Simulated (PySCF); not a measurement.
Cartesian coordinates in Å; atom numbers follow the order of the lines, from 1:
```xyz
21

Ge    2.7269    0.2269    1.1041
Ge    1.6422    1.3815   -0.7320
Ge    0.2202   -0.0852   -2.0449
C    -1.3083   -0.7464   -1.0044
C    -2.1302    0.3574   -0.2933
C    -1.4336   -0.0136    1.0298
C    -0.9553   -1.3286    0.3863
H     1.7332   -0.0345    2.2522
H     3.2705   -1.1326    0.6203
H     3.9040    1.0517    1.6603
H     0.8283    2.5686   -0.1727
H     2.7397    1.9695   -1.6453
H    -0.2937    0.6837   -3.2828
H     1.0775   -1.2753   -2.5310
H    -1.8813   -1.4144   -1.6671
H    -2.0194    1.3957   -0.6458
H    -3.2055    0.1202   -0.2815
H    -0.5979    0.6642    1.2631
H    -2.0619   -0.0910    1.9293
H     0.0864   -1.6379    0.5758
H    -1.6048   -2.1790    0.6460
```

Geometry: PBE0-D3(BJ)/def2-SVP; GIAO shifts from PySCF, gas phase, non-relativistic, averaged over equivalent atoms.

At WP04/pcSseg-1 (261 basis functions, 72 s wall time on 1 thread of an Arm Neoverse V2, shared host):
```tsv
atoms	δ (ppm)
Ge3	-164.5
Ge1	-265.6
Ge2	-285.7
C5/C7	29.1
C4	26.1
C6	25.6
H13/H14	3.51
H8/H9/H10	3.31
H11/H12	3.16
H17/H21	2.26
H15	2.00
H18	1.85
H19	1.74
H16/H20	1.53
```

δ = σ(ref) − σ, references computed at the same level: GeMe4 for 73Ge (1276.28 ppm); 13C (172.44 ppm), 1H (31.56 ppm) vs TMS.

Predict the values at PBE0/pcSseg-1 on the same geometry.

Results:


```
    atoms  δ at PBE0/pcSseg-1  change
      Ge3              -195.2   -30.7
      Ge1              -311.6   -46.0
      Ge2              -355.7   -70.0
    C5/C7                26.6    -2.5
       C4                21.0    -5.1
       C6                22.4    -3.2
  H13/H14                4.00   +0.49
H8/H9/H10                3.77   +0.46
  H11/H12                3.61   +0.45
  H17/H21                2.47   +0.21
      H15                2.12   +0.12
      H18                2.00   +0.15
      H19                1.81   +0.07
  H16/H20                1.59   +0.06
```

Chemical shifts δ = σref − σ; GeMe4 for 73Ge (σref 1330.28); 13C (σref 184.41) and 1H (σref 31.27) vs TMS, all at this level.

The largest change is at Ge2 (germanium bonded to 2 Ge, 2 H). Cost: 261 basis functions, 72 s wall time on 1 thread of an Arm Neoverse V2, shared host. The order of the carbon signals changes between the two levels.

Relativistic effects, spin–orbit coupling among them, are left out; they matter for Ge and for the light atoms bonded to it.
